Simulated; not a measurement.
Reaction (ligand exchange at a B–C bond): `BC(F)CC` + `CB(N)N` → `BNB(C)N` + `CCCF`

Program: an electronic-structure code. Geometries: PBE0-D4/def2-TZVP. ΔE: electronic, gas phase. CBS: MP2 limit from def2 TZ/QZ plus the TZ coupled-cluster correction, frozen cores. Functionals use def2-TZVPP. One conformer a species, not always the lowest.

```
             level  ΔE (kJ/mol)  difference from CCSD(T)/CBS
            PBE-D4       -141.7                          1.7
           PBE0-D4       -141.9                          1.5
           ωB97X-V       -140.0                          3.4
            B2PLYP       -146.0                         -2.6
            r2SCAN       -142.9                          0.5
              PBE0       -142.0                          1.4
     HF/def2-TZVPP       -144.3                         -0.9
   CCSD/def2-TZVPP       -145.0                         -1.6
CCSD(T)/def2-TZVPP       -146.4                         -3.0
     HF/def2-QZVPP       -144.3                         -0.9
       CCSD(T)/CBS       -143.4                            0
```

Largest T1 diagnostic among the species: 0.012.

CCSD(T)/CBS has its own doubt, a few kJ/mol and more with outer-core shells, so smaller differences from it don't rank the levels.

Wall times of runs on species here (11 to 13 atoms): PBE-D4/def2-TZVPP single point (4 runs), 1.7 to 3.6 s each; PBE0-D4/def2-TZVP vibrational analysis (3 runs), 71 s to 2.9 min each. They ran on 2 to 4 threads of various AMD EPYC, Arm Neoverse and Intel Xeon processors. The hosts were shared, so the times are rough. The program was a development build.
